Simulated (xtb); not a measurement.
xtb input (GFN1-xTB):

```bash
xtb mol.xyz --gfn 1 --opt tight --chrg 0 --uhf 0
```
mol.xyz:
```
13

O     -1.88478578    -0.65005916     0.97892921
B     -1.71219787     0.19748066    -0.10620267
O     -2.73740259     0.83319457    -0.75314828
O     -0.45328514     0.40072684    -0.56002541
Si     1.04291185    -0.04909158    -0.03447638
O      0.91389803    -1.42106984     0.83152501
O      2.02006509    -0.24419481    -1.32464497
O      1.69674727     1.12670426     0.88348357
H     -2.78367328    -0.77035914     1.29343846
H     -3.62084945     0.66634299    -0.41713115
H      0.05670450    -1.55073020     1.25446621
H      1.76504031    -0.87903745    -1.99785455
H      2.10110633     1.87124777     0.43181101
```

Output:

```
           -------------------------------------------------
          |                Calculation Setup                |
           -------------------------------------------------

           -------------------------------------------------
          |                 G F N 1 - x T B                 |
           -------------------------------------------------

        Reference                      10.1021/acs.jctc.7b00118
      * Hamiltonian:
        H0-scaling (s, p, d)           1.850000    2.250000    2.000000
        zeta-weighting                 0.000000
      * Dispersion:
        s8                             2.400000
        a1                             0.630000
        a2                             5.000000
        s9                             0.000000
      * Repulsion:
        kExp                           1.500000
        rExp                           1.000000
      * Coulomb:
        alpha                          2.000000
        third order                    atomic
        anisotropic                    false
      * Halogen bond correction:
        rad-scale                      1.300000
        damping                        0.440000

          ...................................................
          :                      SETUP                      :
          :.................................................:
          :  # basis functions                  48          :
          :  # atomic orbitals                  47          :
          :  # shells                           27          :
          :  # electrons                        48          :
          :  # halogen bonds                     0          :
          :  max. iterations                   250          :
          :  Hamiltonian                  GFN1-xTB          :
          :  restarted?                      false          :
          :  GBSA solvation                  false          :
          :  PC potential                    false          :
          :  electronic temp.          300.0000000     K    :
          :  accuracy                    1.0000000          :
          :  -> integral cutoff          0.2500000E+02      :
          :  -> integral neglect         0.1000000E-07      :
          :  -> SCF convergence          0.1000000E-05 Eh   :
          :  -> wf. convergence          0.2000000E-04 e    :
          :  Broyden damping             0.4000000          :
          :  net charge                          0          :
          :  unpaired electrons                  0          :
          ...................................................

 iter      E             dE          RMSdq      gap      omega  full diag
   1    -34.6234878 -0.346235E+02  0.862E+00   10.33       0.0  T
   2    -34.7731169 -0.149629E+00  0.473E+00    9.32       1.0  T
   3    -34.7741012 -0.984307E-03  0.129E+00    8.80       1.0  T
   4    -34.7752843 -0.118312E-02  0.200E-01    8.88       1.0  T
   5    -34.7757145 -0.430203E-03  0.113E-01    8.90       1.0  T
   6    -34.7758750 -0.160518E-03  0.188E-02    8.93       1.5  T
   7    -34.7758820 -0.698897E-05  0.127E-02    8.93       2.2  T
[...]
        20        2.0000           -0.4949382             -13.4680
        21        2.0000           -0.4942540             -13.4493
        22        2.0000           -0.4732029             -12.8765
        23        2.0000           -0.4706228             -12.8063
        24        2.0000           -0.4642794             -12.6337 (HOMO)
        25                         -0.1323084              -3.6003 (LUMO)
        26                         -0.1266160              -3.4454
        27                         -0.1137005              -3.0939
        28                         -0.0886002              -2.4109
        29                         -0.0876278              -2.3845
        30                         -0.0689880              -1.8773
        31                          0.0477984               1.3007
        32                          0.0621992               1.6925
        33                          0.0728404               1.9821
        34                          0.1263436               3.4380
        35                          0.2678558               7.2887
       ...                                ...                  ...
        47                          1.4419307              39.2369
      -------------------------------------------------------------
                  HL-Gap            0.3319710 Eh            9.0334 eV
             Fermi-level           -0.2982939 Eh           -8.1170 eV

  Mulliken/CM5 charges         n(s)   n(p)   n(d)
     1O    -0.59445 -0.73749   1.675  4.919  0.000
     2B     0.71700  0.59726   0.711  1.572  0.000
     3O    -0.59422 -0.73723   1.676  4.919  0.000
     4O    -0.41234 -0.38493   1.598  4.815  0.000
     5Si    0.66819  0.65750   0.662  1.297  1.373
     6O    -0.50092 -0.67751   1.608  4.893  0.000
     7O    -0.49977 -0.67668   1.606  4.893  0.000
     8O    -0.50140 -0.67795   1.610  4.892  0.000
     9H     0.33284  0.51926   0.667  0.000  0.000
    10H     0.33284  0.51927   0.667  0.000  0.000
    11H     0.35113  0.53320   0.649  0.000  0.000
    12H     0.35073  0.53285   0.649  0.000  0.000
    13H     0.35037  0.53243   0.650  0.000  0.000

Wiberg/Mayer (AO) data.
largest (>0.10) Wiberg bond orders for each atom

 ---------------------------------------------------------------------------
     #   Z sym  total        # sym  WBO       # sym  WBO       # sym  WBO
 ---------------------------------------------------------------------------
     1   8 O    2.023 --     2 B    1.046     9 H    0.881
     2   5 B    3.229 --     4 O    1.090     3 O    1.046     1 O    1.046
     3   8 O    2.024 --     2 B    1.046    10 H    0.881
     4   8 O    2.430 --     5 Si   1.197     2 B    1.090
     5  14 Si   5.281 --     7 O    1.336     6 O    1.334     8 O    1.331
                             4 O    1.197
     6   8 O    2.256 --     5 Si   1.334    11 H    0.852
     7   8 O    2.260 --     5 Si   1.336    12 H    0.853
     8   8 O    2.255 --     5 Si   1.331    13 H    0.853
     9   1 H    0.899 --     1 O    0.881
    10   1 H    0.899 --     3 O    0.881
    11   1 H    0.878 --     6 O    0.852
    12   1 H    0.878 --     7 O    0.853
    13   1 H    0.879 --     8 O    0.853
 ---------------------------------------------------------------------------

Topologies differ in total number of bonds
Writing topology from bond orders to xtbtopo.mol

 dipole moment from electron density (au)
     X       Y       Z
  -1.2537   0.1352  -0.0112  total (Debye):    3.205

           -------------------------------------------------
          |                Geometry Summary                 |
           -------------------------------------------------

      molecular mass/u    :      139.9326600
   center of mass at/Å    :       -0.0398237      -0.0589731       0.0351077
  moments of inertia/u·Å² :        0.1761256E+03   0.5179406E+03   0.5659026E+03
rotational constants/cm⁻¹ :        0.9571372E-01   0.3254743E-01   0.2978893E-01

 * 12 selected distances

     #   Z          #   Z                                           value/Å
     1   8 O        2   5 B                                       1.3824111
     2   5 B        3   8 O                                       1.3822712
     2   5 B        4   8 O                                       1.3439195
     4   8 O        5  14 Si                                      1.6410964 (max)
     5  14 Si       6   8 O                                       1.6116060
     5  14 Si       7   8 O                                       1.6092923
Note: The following floating-point exceptions are signalling: IEEE_DENORMAL
normal termination of xtb
     5  14 Si       8   8 O                                       1.6120173
     1   8 O        9   1 H                                       0.9565904
     3   8 O       10   1 H                                       0.9566107
     6   8 O       11   1 H                                       0.9435449
     7   8 O       12   1 H                                       0.9428917 (min)
     8   8 O       13   1 H                                       0.9437018

 * 3 distinct bonds (by element types)

   Z      Z             #   av. dist./Å        max./Å        min./Å
   1 H    8 O           5     0.9486679     0.9566107     0.9428917
   5 B    8 O           3     1.3695339     1.3824111     1.3439195
   8 O   14 Si          4     1.6185030     1.6410964     1.6092923

optimized geometry written to: xtbopt.xyz

           -------------------------------------------------
          | TOTAL ENERGY              -34.586065460841 Eh   |
          | GRADIENT NORM               0.000285461685 Eh/α |
          | HOMO-LUMO GAP               9.033390768532 eV   |
           -------------------------------------------------

------------------------------------------------------------------------
------------------------------------------------------------------------
 total:
 SCF:
 ANC optimizer:
```
